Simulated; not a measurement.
# A geometry optimisation of C2AlO− with r2SCAN-D4/def2-SVPD

The starting geometry of this gas-phase singlet was optimised with GFN2-xTB.

```
atom    x (Å)    y (Å)    z (Å)
   C   1.3352   0.0353  -0.3402
   C   1.2859   1.2987  -0.4438
  Al  -0.6235   0.2648  -0.7978
   O   0.6555  -1.1129  -0.4093
```

Problem. Where would you expect an optimisation with r2SCAN-D4/def2-SVPD to take it?

Solution. 2 bonds break, giving a structure given below by its coordinates. Distances that change by over a tenth: C2–Al3 (2.20 → 1.84 Å). Contacts that open: C1–Al3 (2.02 → 3.13 Å), Al3–O4 (1.92 → 4.33 Å).

The energy falls by 1.35 eV over 15 steps:

```
step  E − E(last) (eV)
   1             1.351
   3             1.247
   4             1.192
   6             0.714
   7             0.408
   9             0.251
  10             0.145
  12             0.019
  13             0.000
  15             0.000
```

Final geometry (Å):

```xyz
4

C     1.1901   -0.4601   -0.3366
C     0.3451    0.4725   -0.5951
Al   -0.8652    1.8090   -0.9653
O     1.9831   -1.3354   -0.0940
```

No frequencies were run, so the end isn't proven a minimum. Run with an electronic-structure code, 54 s on 2 threads of AMD EPYC (Zen 3), with other jobs on the host.
